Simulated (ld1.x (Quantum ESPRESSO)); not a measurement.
## u(r) = r·R(r): atom against pseudo-atom (americium)

Columns: radius, all-electron u(r) and pseudo u(r) of the 6s shell (level -57.16 eV) of americium in the configuration [Xe] 4f14 5d10 5f7 6s2 6p6 6d0 7s1 7p0; PBE, scalar-relativistic, TM scheme, ld1.x (Quantum ESPRESSO) 7.5.

| r (bohr) | all-electron | pseudo |
| --- | --- | --- |
| 0.185 | -0.2282 | -0.1148 |
| 0.370 | 0.1740 | -0.2408 |
| 0.555 | 0.5396 | -0.3887 |
| 0.740 | -0.0341 | -0.5634 |
| 0.925 | -0.6446 | -0.7513 |
| 1.110 | -0.9635 | -0.9094 |
| 1.295 | -1.0285 | -0.9788 |
| 1.480 | -0.9470 | -0.9320 |
| 1.665 | -0.8036 | -0.8023 |
| 1.850 | -0.6482 | -0.6482 |
| 2.035 | -0.5055 | -0.5055 |
| 2.220 | -0.3851 | -0.3851 |
| 2.405 | -0.2884 | -0.2884 |
| 2.590 | -0.2133 | -0.2133 |
| 2.775 | -0.1562 | -0.1562 |
| 2.960 | -0.1136 | -0.1136 |
| 3.145 | -0.0821 | -0.0821 |
| 3.330 | -0.0591 | -0.0591 |
| 3.515 | -0.0423 | -0.0423 |
| 3.700 | -0.0302 | -0.0302 |
| 3.885 | -0.0215 | -0.0215 |
| 4.070 | -0.0153 | -0.0153 |
| 4.255 | -0.0108 | -0.0108 |
| 4.440 | -0.0076 | -0.0076 |
| 4.625 | -0.0054 | -0.0054 |
| 4.810 | -0.0038 | -0.0038 |

Question: How many radial nodes do the two functions have?

Answer: The all-electron 6s function has n − l − 1 = 5 (the table is too coarse to show those close to the nucleus); the pseudo-wave has 0, since the states of the same l below it are removed with the core.

Question: At about which radius was the pseudo-wave matched?

Answer: 1.90 bohr, where the columns begin to agree (steps of 0.18 bohr).

Question: Is the pseudo-wave norm-conserving?

Answer: Yes: the TM scheme keeps the norm inside the radius equal to the all-electron one, which fixes the energy derivative of the logarithmic derivative at the level.

Time and hardware: the run behind this took 3.1 s on one thread (processor not recorded).
